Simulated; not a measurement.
Values are calculated unless marked as measured or tabulated.
No II, 101 electrons, occupied as [Rn] 5f14 7s1 (the NIST ground configuration).

Level of theory: scalar-relativistic Kohn-Sham, PBEsol, spin-polarised, spherical densities, finite nucleus; open shells are filled with parallel spins first (spin-orbit coupling, left out, can overturn this in heavy ions); Fermi nuclear charge, rms radius 5.9 fm (estimated from 0.836 A^(1/3) + 0.57 fm) (a radial shooting solver on a logarithmic mesh with Libxc functionals).

Energy parts (eV):
| part | energy |
|---|---|
| total | -994114.96 |
| kinetic | 1228308.65 |
| electron-nucleus | -2571281.08 |
| Hartree | 364181.84 |
| exchange-correlation | -15324.37 |

Orbitals (lengths in bohr, moments of r in powers of bohr):
orbital	occ.	eigenvalue (eV)	<r^2>	<r^4>	<1/r>
1s up	1	-149898.5	0.0001928	1.107e-07	149.8
1s down	1	-149898.5	0.0001928	1.107e-07	149.8
2s up	1	-29210.80	0.002839	0.00001433	35.38
2s down	1	-29210.80	0.002839	0.00001433	35.38
2p up	3	-23260.05	0.002707	0.00001473	27.62
2p down	3	-23260.05	0.002707	0.00001474	27.62
3s up	1	-7611.631	0.01825	0.0005042	12.88
3s down	1	-7611.632	0.01825	0.0005042	12.88
3p up	3	-5997.320	0.02052	0.0006591	10.75
3p down	3	-5997.321	0.02052	0.0006591	10.75
3d up	5	-4814.292	0.01727	0.0005178	9.832
3d down	5	-4814.293	0.01727	0.0005178	9.832
4s up	1	-2052.009	0.08247	0.009692	5.650
4s down	1	-2052.007	0.08247	0.009692	5.650
4p up	3	-1527.054	0.09945	0.01432	4.813
4p down	3	-1527.050	0.09945	0.01432	4.813
4d up	5	-1076.283	0.1074	0.01752	4.336
4d down	5	-1076.278	0.1074	0.01752	4.336
4f up	7	-626.1680	0.1006	0.01738	3.996
4f down	7	-626.1655	0.1006	0.01738	3.996
5s up	1	-478.9154	0.3326	0.1542	2.630
5s down	1	-478.9188	0.3326	0.1542	2.630
5p up	3	-309.3104	0.4331	0.2665	2.219
5p down	3	-309.3150	0.4331	0.2665	2.219
5d up	5	-153.4931	0.5825	0.5102	1.865
5d down	5	-153.4935	0.5825	0.5101	1.865
5f up	7	-12.8646	1.396	4.731	1.279
5f down	7	-12.8146	1.372	4.429	1.283
6s up	1	-70.7986	1.630	3.860	1.103
6s down	1	-70.7639	1.626	3.836	1.104
6p up	3	-32.8033	2.769	11.90	0.8264
6p down	3	-32.6428	2.735	11.53	0.8304
7s up	1	-10.1469	12.84	249.3	0.3674
7s down	0	-9.1865	12.69	244.3	0.3708

The highest occupied level is 7s up at -10.147 eV. The spin density at the nucleus is 390.4 e/bohr^3 (1s 1.2, 2s 0.3, 3s 0.3, 4s -0.2, 5s 0.6, 6s -4.7, 7s 392.9). The density falls to 0.001 e/bohr^3 at r = 4.27 bohr. Spin moment in Bohr magnetons: 1.

Cost: the run behind this needed 0.46 s on one thread (processor not recorded).
